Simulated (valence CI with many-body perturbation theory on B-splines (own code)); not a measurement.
# Sensitivity of CI+MBPT for Ce XXXVI

Calculated by relativistic CI+MBPT: five valence electrons over a frozen Dirac-Fock core [Ar], radial functions for each j: 6 s, 6 p, 5 d, 5 f, 1 g, with the one-electron correlation potential Σ1, the two-electron term Σ2, the three-electron term Σ3, Breit, model QED; selected CI, second order for the rest, scaled by the run's own slope (own B-spline code, finite nucleus).

No measured spectrum was set against this ion. As an estimate, large intervals hold to a few tenths of a per cent, small ones and those within an open d or f shell to about a per cent. Among the levels kept, up to 590 cm⁻¹ of a level comes from second order outside the variational space, and about a tenth of that is noise between levels of different J, which matters for small intervals. Only levels of the ground parity were solved; by the run's estimate the other parity begins above the list, which can be wrong where configurations are misplaced.

The reference run has the lowest level (3d3/2^4 3d5/2) J=5/2 and an ionisation energy of 2378.36 eV. Its largest variational space holds 9924 state functions.

Levels are named by their leading jj configuration (3d3/2^4 stands for four electrons in 3d with j = 3/2), which in mixed levels can hold well under half, so a name can repeat and another be missing. Letters in brackets count levels of one name in rising energy.

Changed runs:
A. scale of Σ1 1 → 1.1
B. natural orbitals for correlation on → off
C. hole-hole ladder in Σ2 on → off
D. cutoff of virtual states (hartree) 6728 → 88.89 (bad on purpose)

Excitation energies of the reference run in cm⁻¹, and shifts in cm⁻¹:

```tsv
Level	Reference	A	B	C	D
(3d3/2^3 3d5/2^2) J=5/2 [a]	119130	+68	+77	-1953	-11
(3d3/2^3 3d5/2^2) J=7/2 [a]	189492	+83	+824	-2387	+222
(3d3/2^3 3d5/2^2) J=3/2 [a]	195880	+83	+1074	+1709	+17
(3d3/2^3 3d5/2^2) J=11/2	199342	+83	+580	-5757	+350
(3d3/2^3 3d5/2^2) J=9/2	222018	+93	+924	-3845	+353
(3d3/2^3 3d5/2^2) J=5/2 [b]	231451	+106	+951	-1329	+178
(3d3/2^3 3d5/2^2) J=1/2	241352	+104	+1324	+2878	-38
(3d3/2^3 3d5/2^2) J=7/2 [b]	270738	+98	+1880	-194	+425
(3d3/2^2 3d5/2^3) J=5/2 [a]	304596	+159	+899	+87	-140
(3d3/2^3 3d5/2^2) J=3/2 [b]	330408	+127	+2468	+5800	+43
(3d3/2^2 3d5/2^3) J=7/2 [a]	338694	+179	+634	-3406	+25
(3d3/2^2 3d5/2^3) J=11/2	345208	+178	+222	-8897	+206
Ionisation energy (eV)	2378.36	+0.23	-0.30	-0.46	-0.79
```

Run times: 5 timed runs behind this took 16 to 22 s of wall time each (median 22 s), on one thread of Intel Xeon 6975P-C (Granite Rapids). The hosts were shared with other jobs.
